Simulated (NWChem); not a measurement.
```tsv
	SMILES	formula	geometry optimised at
A	I[SiH3]	SiH3I	PBE0/def2-SVP
B	C(#C)[SiH3]	C2H4Si	PBE0/def2-SVP
C	c1cocn1	C3H3NO	PBE0/def2-SVP
D	BrC(Cl)Br	CHBr2Cl	PBE0/def2-SVP
```

Q: Rank by dipole moment, lowest first, as NWChem gives it at B3LYP/def2-SVPD; def2 core potentials past Kr.

A: B (0.39 D), D (0.91 D), A (1.19 D), C (1.57 D)
